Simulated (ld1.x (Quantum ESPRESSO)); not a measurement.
## PBE PAW dataset for Au, scalar-relativistic all-electron reference.

gold, PAW, made with ld1.x (Quantum ESPRESSO) 7.5 (PBE, scalar-relativistic). Core [Xe], reference 4f14 5d9.5 6s0 6p0 (charge +1.5). Waves: 6s (bound, empty): rcut 2.00, rcutus 2.25 bohr; 6s channel at -1.3 Ry: rcut 2.00, rcutus 2.25 bohr; 6p (bound, empty): rcut 2.00, rcutus 2.50 bohr; 6p channel at 1.15 Ry: rcut 2.00, rcutus 2.50 bohr; 5d (bound): rcut 1.40, rcutus 1.70 bohr; 5d channel at 1.05 Ry: rcut 1.40, rcutus 1.70 bohr; 4f (bound): rcut 0.90, rcutus 0.95 bohr; 4f channel at -3.35 Ry: rcut 0.90, rcutus 0.95 bohr. Local part: all-electron potential smoothed inside 0.80 bohr (lloc = -1). Core correction: Bessel-smoothed model core inside 0.90 bohr. Augmentation charge: GAUSS, radius 0.70 bohr.

All-electron outer shells of the reference configuration (PBE, scalar-relativistic, ld1.x):

| shell | level (eV) | outermost node (bohr) | outermost maximum (bohr) |
| --- | --- | --- | --- |
| 5s | -123.23 | 0.48 | 0.84 |
| 4f | -95.98 | – | 0.37 |
| 5p | -74.62 | 0.52 | 0.96 |
| 5d | -21.15 | 0.56 | 1.21 |
| 6s | -17.85 | 1.11 | 2.18 |
| 6p | -10.50 | 1.30 | 2.84 |

Q: Does the potential have ghost states?

A: Ghost state, extra bound levels that the all-electron valence spectrum of the same l lacks: p at -574.4 eV (s not tested). A true bound ghost makes a file unfit for plane-wave use.

Q: Is the overlap operator S = 1 + Σ q|β⟩⟨β| positive definite (Bessel basis up to 400 Ry)?

A: No: its lowest eigenvalue is -0.145, in the s channel, so the generalised eigenproblem breaks down once the basis is large enough.

Its largest configuration-test error is -5.5 meV (4f14 5d10 6s0 6p0). 6 of 7 tests not solved or not reliable. Not counted: 4f14 5d10 6s1 6p0 (solver errors, printed error -8674 eV); 4f14 5d9 6s2 6p0 (solver errors, printed error -8612 eV); 4f14 5d10 6s0 6p1 (solver errors, printed error -8535 eV); 3 more.

Its overlap operator is not positive definite in a basis up to 400 Ry (lowest eigenvalue s -0.14), so the file is unfit for use: the generalised eigenproblem breaks down once the basis is large enough, and its test numbers describe a broken file.

Timing: the calculation behind this took 6.8 s on one thread (processor not recorded).
